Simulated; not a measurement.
ClO, charge +1, triplet (typed; the unrestricted solution is spin-contaminated), at a GFN2-xTB geometry (a state made from the parent by changing its charge; the spin is typed, not shown lowest); R2SCAN/aug-cc-pVDZ.

Input for the program:
Input:
```yaml
crystal:
  periodic: [false, false, false]
  atoms:
    - {symbol: Cl, position_ang: [-0.00000000, -0.00000000, -0.46314092]}
    - {symbol: O, position_ang: [0.00000000, 0.00000000, 0.98417445]}
basis:
  gaussian:
    orbitals: aug-cc-pVDZ
    occupation: {up: {"A1": 6, "B1": 4, "B2": 3}, down: {"A1": 7, "B1": 2, "B2": 2}}
hamiltonian:
  xc: r2scan
total_charge: 1
magnetization: {spin_polarized: true, initial_magnetization: 2}
```

What the program printed (banner, timings and long lists left out):

```
Functional definition: r2SCAN
494 factors; their error is unknown
mean field evaluation 1: about -14519.0708 eV, gradient 5.8e1 eV
mean field evaluation 2: about -14532.9010 eV, gradient 9.2e0 eV
mean field evaluation 4: about -14533.9160 eV, gradient 7.3e-2 eV
mean field evaluation 8: about -14533.9017 eV, gradient 4.6e-6 eV
mean field -14533.90170249 eV, -534.1110361341 hartree, gradient 1.8e-6 eV, S^2 3.014587; 0 other end points of the search recorded, 0 dependent functions left out
reference -14533.90171642 eV, -534.1110366459 hartree; 13, 11 occupied and 37, 39 virtual orbitals, 494 factors
Total energy: -14533.90171642 eV, -534.1110366459 hartree
```
